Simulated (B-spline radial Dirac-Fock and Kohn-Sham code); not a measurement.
Relativistic shifts of the levels of Th³⁴⁺

System: thorium as Th³⁴⁺, configuration [Kr] 4d10 4f10.

Both columns are ΔSCF binding energies of the configuration average from a radial B-spline solver: non-relativistic Hartree-Fock with a point nucleus, and Dirac-Fock with a finite nucleus and the Coulomb interaction alone, averaged over the two j levels with weights 2j+1.

```tsv
shell	Hartree-Fock (eV)	Dirac-Fock (eV)	shift (eV)	shift (%)
1s	97699.1	111512.4	+13813.38	+14.14
2s	17935.4	21743.9	+3808.51	+21.23
2p	17352.3	18672.3	+1319.97	+7.61
3s	5363.9	6357.2	+993.25	+18.52
3p	5082.3	5473.1	+390.77	+7.69
3d	4563.7	4552.4	-11.35	-0.25
4s	2118.8	2412.6	+293.84	+13.87
4p	1987.7	2106.5	+118.84	+5.98
4d	1746.3	1752.0	+5.66	+0.32
4f	1427.2	1407.1	-20.17	-1.41
```

Relativity binds 1s, 2s, 2p, 3s, 3p, 4s, 4p, 4d more strongly, among those listed most of all 2s in relative terms, and 3d, 4f more weakly, because the contracted s and p shells screen the nucleus better.

Values without a named source are computed, but for edge energies of neutral atoms, which are taken from tables.
